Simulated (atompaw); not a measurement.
Pseudopotential generation for Fe (Z = 26): PAW (atompaw), PBEsol, scalar-relativistic.

| Quantity | Value |
| --- | --- |
| Element | Fe (Z = 26) |
| Generator | atompaw 4.2.0.5 |
| Type | PAW |
| Functional | PBEsol |
| Relativity | scalar-relativistic |
| Frozen core | [Ar] |
| Valence charge | 8 |
| Reference configuration | 3d5 4s0 4p0 (charge +3) |
| Partial waves | 4s (bound, empty): rc 1.85 bohr; 4s channel at -1.3 Ry: rc 1.85 bohr; 4p (bound, empty): rc 2.00 bohr; 4p channel at -0.05 Ry: rc 2.00 bohr; 3d (bound): rc 2.00 bohr; 3d channel at -2.5 Ry: rc 1.00 bohr |
| Local potential | bessel scheme, radius 1.35 bohr |
| Core correction | smooth core density matched at 1.10 bohr |
| Augmentation charge | sinc compensation charge, radius 1.70 bohr; PAW radius 2.00 bohr; waves and projectors: custom rrkj gramschmidtortho |

All-electron outer shells of the reference configuration (PBEsol, scalar-relativistic, ld1.x):

```csv
shell,level (eV),outermost node (bohr),outermost maximum (bohr)
3p,-96.80,0.30,0.71
3d,-43.18,–,0.69
4s,-31.02,0.98,2.02
4p,-23.85,1.05,2.29
```

(1) Does the generator finish with these settings?

## Answers

(1) No. atompaw 4.2.0.5 stopped with "atompaw: The overlap operator has at least one negative eigenvalue!": the overlap operator built from these waves and projectors is not positive definite.

The atompaw run behind this lasted 1.2 s of wall time on one thread (processor not recorded).
